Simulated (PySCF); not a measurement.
**Exercise with solution: entropy of an ideal gas**

B(H)3(AsH3) (AsBH₆), SMILES B.[AsH3] (of its parts, which are bonded in the computed structure), neutral, multiplicity 1.

Geometry: PBE0-D3(BJ)/def2-TZVP.

PBE0-D3(BJ)/def2-TZVP in PySCF gives the harmonic wavenumbers 187, 335, 335, 453, 784, 784, 907, 1018, 1018, 1069, 1141, 1141, 2286, 2299, 2299, 2465, 2559, 2559 cm⁻¹ and the rotational temperatures 2.5615, 0.4045, 0.4045 K. The molar mass is 91.78 g/mol, the symmetry number 3, the spin multiplicity 1.

Question: Work out the entropy at 298.15 K and 1 atm in the rigid-rotor, harmonic-oscillator model.

Answer: 
Translation (Sackur–Tetrode at 1 atm): S = R[1.5 ln M + 2.5 ln T − 1.16487] = 165.1 J/(mol K).
Rotation: q = (√π/σ) T^1.5/√(θA θB θC) = 4700, S = R[ln q + 3/2] = 82.8 J/(mol K).
Vibration: with u = 1.4388 ν/T, each mode gives R[u/(e^u − 1) − ln(1 − e^−u)]:
```tsv
ν (cm⁻¹)	modes	u	S (J/(mol K))
187	1	0.90	9.44
335	2	1.62	10.34
453	1	2.19	3.29
784	2	3.78	1.85
907	1	4.38	0.57
1018	2	4.91	0.73
1069	1	5.16	0.30
1141	2	5.51	0.44
```
The stiffer modes add less than 0.005 each. Sum 27.0 J/(mol K).
Spin: R ln 1 = 0.0 J/(mol K).
Total 274.8 J/(mol K); the program's own thermochemistry gives 274.9. Translation makes up 60 % and vibration 10 %. Anharmonicity, hindered rotation and orbital degeneracy are left out.
